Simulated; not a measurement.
A set of 12 reactions (ligand exchange), with CCSD(T)/CBS values in kJ/mol:

| reaction | ΔE |
| --- | --- |
| `[F][Ga]([F])[O][SiH3]` + `N[SiH2][SiH2]Cl` → `[SiH3]N[SiH2][SiH2]Cl` + `[OH][Ga]([F])[F]` | 42.0 |
| `[SiH3]OCS[SiH3]` + H–F → `F[SiH3]` + `OCS[SiH3]` | -43.0 |
| `[SiH3][O][Zn][O][SiH3]` + `C/N=C\N` → `C/N=C/N[SiH3]` + `[OH][Zn][O][SiH3]` | 43.2 |
| `[BH2][AlH][CH2][SiH3]` + `[NH2][SbH][OH]` → `[OH][SbH][NH][SiH3]` + `[BH2][AlH][CH3]` | -50.6 |
| `C[BH][SbH2]` + `BNC` → `BN(C)BC` + `[SbH3]` | -82.4 |
| `N[SiH]([AlH2])[SiH3]` + `BBO` → `BB[O][AlH2]` + `N[SiH2][SiH3]` | -143.5 |
| `N[SiH](F)C[SiH3]` + `OCF` → `N[SiH](F)OCF` + `C[SiH3]` | -96.5 |
| `N[SiH]([AlH2])[SiH3]` + `CC(C)(C)O` → `CC(C)(C)[O][AlH2]` + `N[SiH2][SiH3]` | -142.6 |
| `C=C(Br)BC` + `[SiH3]S` → `CBS[SiH3]` + `C=CBr` | -57.2 |
| `CS[SiH2][SeH]` + `OCF` → `FCO[SiH2][SeH]` + CH₃SH | -30.4 |
| `CC(C)[Si](Cl)(Cl)Cl` + `S[SiH2]Cl` → `Cl[SiH2]S[Si](Cl)(Cl)Cl` + `CCC` | -49.8 |
| `OB[SiH](O)F` + `[SH][GeH3]` → `O[SiH](F)[S][GeH3]` + `BO` | -105.6 |

Isolated molecules relaxed with PBE0-D4/def2-TZVP; ΔE leaves out vibrations. CBS: MP2 limit from def2 TZ/QZ plus the TZ coupled-cluster correction, frozen cores. This one scheme is used for every species. Double bonds are as drawn, so ΔE can hold a change between cis and trans. DFT in def2-TZVPP. B3LYP here is the variant with VWN-RPA as its local correlation; programs differ in this. def2 core potentials past Kr. For Br, Ga, Ge, Sb, Se outer-core shells are correlated without core-valence functions, which leaves a few kJ/mol of doubt a bond. Scalar relativity is left out up to krypton. One conformer a species, not always the lowest.

**Question.** Give the mean, mean absolute and largest difference (level minus CCSD(T)/CBS, kJ/mol) for: PBE-D4, B3LYP-D4, ωB97X-V, ωB97M-V, B2PLYP, PBE, r2SCAN, HF/def2-TZVPP, MP2/def2-TZVPP, CCSD/def2-TZVPP, CCSD(T)/def2-TZVPP, SCS-MP2/def2-QZVPP, HF/CBS(def2), CCSD/CBS(def2). (Best estimate.)

**Answer.** Computed: 
```
             level  mean  mean absolute  largest
            PBE-D4   5.2           10.4     24.4
          B3LYP-D4  -1.9            2.6     -4.5
           ωB97X-V  -0.3            1.9     -4.5
           ωB97M-V  -1.9            2.8     -6.9
            B2PLYP  -2.3            4.5     -8.8
               PBE   5.8           10.6     23.7
            r2SCAN  -0.3            2.4     -9.8
     HF/def2-TZVPP  -4.9           13.1    -24.7
    MP2/def2-TZVPP  -2.9            3.5    -10.8
   CCSD/def2-TZVPP  -0.4            3.7     -7.2
CCSD(T)/def2-TZVPP   0.0            1.9      6.1
SCS-MP2/def2-QZVPP  -3.5            4.6    -12.7
      HF/CBS(def2)  -5.5           14.2    -27.0
    CCSD/CBS(def2)  -0.4            2.0     -3.9
```

The largest T1 diagnostic in the set is 0.016, for `[OH][Zn][O][SiH3]` (customary mark 0.02).

CCSD(T)/CBS is a level of theory with its own doubt, and the functionals carry their triple-zeta basis error, so these figures describe this set and don't rank the functionals.

Wall-clock times of runs on species here (2 to 17 atoms): PBE-D4/def2-TZVPP single point (45 runs), 0.2 to 14 s each on 2 to 4 threads, plus one NVIDIA H100 GPU for 4 of the runs; B3LYP-D4/def2-TZVPP single point (45 runs), 0.25 to 16 s each on 2 to 4 threads, plus one NVIDIA H100 GPU for 4 of the runs; wB97X-V/def2-TZVPP single point (45 runs), 0.4 to 16 s each on 2 to 4 threads, plus one NVIDIA H100 GPU for 4 of the runs; CCSD(T)/def2-QZVPP single point (6 runs), 0.75 to 37 s each on 2 to 4 threads, plus one NVIDIA H100 GPU for one of the runs; PBE0-D4/def2-TZVP relaxation (45 runs), 0.76 s to 2.8 min each on 2 to 4 threads, plus one NVIDIA H100 GPU for 4 of the runs; PBE0-D4/def2-TZVP vibrational analysis (33 runs), 1.2 s to 4 min each on 2 to 4 threads, plus one NVIDIA H100 GPU for 2 of the runs. They ran on various AMD EPYC, Arm Neoverse and Intel Xeon processors (where recorded). Some hosts and some GPUs were shared, so the times are rough. The program was a development build.
